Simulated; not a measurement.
Question: The mean radii <r> (bohr) of the occupied orbitals of an atom or ion are listed with their occupations. Method: scalar-relativistic Kohn-Sham, TASK exchange with Perdew-Wang LDA correlation, spin-polarised, spherical densities, finite nucleus; meta-GGA in the generalised Kohn-Sham scheme; Fermi nuclear charge, rms radius of each element as measured or else 0.836 A^(1/3) + 0.57 fm; computed with a radial shooting solver on a logarithmic mesh with Libxc functionals.

| orbital | occ. | <r> |
|---|---|---|
| 1s up | 1 | 0.01124 |
| 1s down | 1 | 0.01124 |
| 2s up | 1 | 0.04713 |
| 2s down | 1 | 0.04713 |
| 2p up | 3 | 0.04578 |
| 2p down | 3 | 0.04578 |
| 3s up | 1 | 0.1222 |
| 3s down | 1 | 0.1222 |
| 3p up | 3 | 0.1295 |
| 3p down | 3 | 0.1295 |
| 3d up | 5 | 0.1188 |
| 3d down | 5 | 0.1188 |
| 4s up | 1 | 0.2616 |
| 4s down | 1 | 0.2616 |
| 4p up | 3 | 0.2877 |
| 4p down | 3 | 0.2876 |
| 4d up | 5 | 0.2970 |
| 4d down | 5 | 0.2970 |
| 4f up | 7 | 0.2852 |
| 4f down | 7 | 0.2851 |
| 5s up | 1 | 0.5268 |
| 5s down | 1 | 0.5268 |
| 5p up | 3 | 0.6016 |
| 5p down | 3 | 0.6013 |
| 5d up | 5 | 0.6899 |
| 5d down | 5 | 0.6890 |
| 6s up | 1 | 1.130 |
| 6p up | 3 | 1.397 |
| 6p down | 3 | 1.387 |
| 5f up | 7 | 0.9145 |
| 5f down | 7 | 0.9099 |
| 7s up | 1 | 2.608 |
| 6f up | 1 | 4.183 |

Name the element and its charge. Open shells, if any, are filled with parallel spins first.

Answer: Z = 104, rutherfordium, charge +3: Rf3+ in [Xe] 4f14 5d10 5f14 6s1 6p6 7s1 6f1. The 1s radius gives Z: for a bare nucleus <r> = (2 gamma + 1)/(2Z) with gamma = sqrt(1 - (Z/c)^2), 0.01107 bohr for Z = 104, and screening makes it slightly larger (0.01124 here). The occupations add up to 101, and the charge is Z minus that.

Run time: the calculation behind this needed 0.5 s of wall time on one thread (processor not recorded).
